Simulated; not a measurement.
## Energy profile

The step: CH₄AlClO₂ ([CH3][O][Al]([OH])[Cl]) → CH₂AlClO ([Cl][Al]1[CH2][O]1) + H₂O (still joined by a long Al–O bond); bonds formed: Al1–C4, O2–H5; bonds broken: C4–H5; bonds weakened to dative contacts: Al1–O2 (atoms numbered as in the saddle structure below).

Al1  (-0.304, -0.704, 0.626)
O2  (-0.621, 1.101, 0.968)
O3  (1.223, -0.886, -0.098)
C4  (0.430, -0.139, -1.107)
H5  (-0.347, 0.995, -0.107)
Cl6  (-1.540, -1.991, 1.682)
H7  (-0.014, 1.652, 1.475)
H8  (0.187, -0.761, -1.972)
H9  (0.988, 0.733, -1.468)
(Å)

Electronic energies by CCSD(T) at an estimated basis limit (MP2 extrapolated from triple and quadruple zeta, plus CCSD(T) − MP2 in triple zeta), on PBE0-D4/def2-TZVP structures; CH4AlClO2, closed shell; no counterpoise correction. Computed with an electronic-structure code (basis: def2-TZVPP and def2-QZVPP); correlated methods freeze the cores. Extrapolation: Hartree–Fock as exp(−7.88 √X), correlation as X^−2.97.

(1) Give the profile in kJ/mol, counted from the start structure. (An estimate is asked for; the value comes from the calculation.)

No T1 diagnostic of these runs exceeds 0.014.

## Answers

(1) Computed:
| point | kJ/mol |
| --- | --- |
| start structure | 0.0 |
| saddle | 301.7 |
| end structure | 248.6 |
| separated: CH2AlClO (linked as [Cl][Al]1[CH2][O]1; Al1, O3, C4, Cl6, H8, H9; singlet) + H2O (O2, H5, H7; singlet) | 364.5 |

For scale, one of the runs: CCSD(T)/def2-TZVPP, 233 basis functions, launched by `dft run in.yaml --threads 4 --pin off --events-out ev --progress --plain --max-ram 9574MiB`. The run took 2.5 min on 4 CPU threads of an Intel Xeon (shared host), with 4.1 GiB of host memory at its peak.
